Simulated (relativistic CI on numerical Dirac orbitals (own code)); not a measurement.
# Fm XXIX: q coefficients and field-shift factors

Calculated at this level of theory: Dirac-Coulomb-Breit CI, KLI orbitals optimised for each configuration, derivatives by finite differences, unscaled Slater integrals, QED left out (own radial code, finite nucleus).

Configuration list (outside the closed core [Kr] 4d10 4f14 5s2): 5p6 5d4, 5p6 5d3 5f, 5p5 5d5, 5p6 5d2 5f2, 5p6 5d2 6s2. Levels of other configurations are missing.

With x = (α/α₀)² − 1 an excitation energy changes as ω = ω₀ + qx; K = 2q/ω₀ is the relative enhancement. Terms are leading LS components, so labels can repeat. The field-shift factor is F = δν/δ⟨r²⟩ for the transition from the lowest level.

Lowest level 5p6 5d4 3P_0.

| Level | ω₀ (cm⁻¹) | q (cm⁻¹) | K | F (GHz/fm²) |
| --- | --- | --- | --- | --- |
| 5p6 5d4 5D_1 | 130473 | 152500 | 2.34 | 25.3 |
| 5p6 5d4 3F_4 | 161495 | 152000 | 1.88 | 26.6 |
| 5p6 5d4 5D_2 | 164505 | 159200 | 1.94 | 27.7 |
| 5p6 5d4 3F_3 | 172535 | 156700 | 1.82 | 27.7 |
| 5p6 5d4 5D_0 | 281006 | 303500 | 2.16 | 51.4 |
| 5p6 5d4 5D_2 | 283000 | 297500 | 2.1 | 50.7 |
| 5p6 5d4 3H_4 | 290815 | 305100 | 2.1 | 52 |
| 5p6 5d4 5D_3 | 293215 | 304500 | 2.08 | 52 |
| 5p6 5d4 3H_5 | 305719 | 302900 | 1.98 | 52.3 |
| 5p6 5d4 3D_1 | 311917 | 306800 | 1.97 | 53.1 |
| 5p6 5d4 1I_6 | 314997 | 303200 | 1.93 | 52.8 |
| 5p6 5d4 3F_3 | 321167 | 301200 | 1.88 | 52.8 |
| 5p6 5d4 3G_4 | 324420 | 304800 | 1.88 | 53.4 |
| 5p6 5d4 3F_2 | 325685 | 305000 | 1.87 | 53.5 |
| 5p6 5d4 3F_2 | 351159 | 305100 | 1.74 | 55.2 |
| 5p6 5d4 3F_4 | 363950 | 307700 | 1.69 | 55.7 |
| 5p6 5d4 1D_2 | 389137 | 311500 | 1.6 | 57.5 |
| 5p6 5d4 3P_0 | 420982 | 324700 | 1.54 | 61 |
| 5p6 5d4 5D_4 | 442320 | 452800 | 2.05 | 77.7 |
| 5p6 5d4 3F_3 | 443875 | 453200 | 2.04 | 77.9 |
| 5p6 5d4 3D_1 | 454027 | 452800 | 1.99 | 78.4 |
| 5p6 5d4 3G_5 | 460857 | 456800 | 1.98 | 79 |
| 5p6 5d4 3H_6 | 464582 | 455800 | 1.96 | 79 |

At this charge energies of transitions that change n are usually good to better than 1 %, and those within a shell (Δn = 0) to a few per cent. Terms inside the open d or f shell come out 10 to 20 % too wide with unscaled integrals.
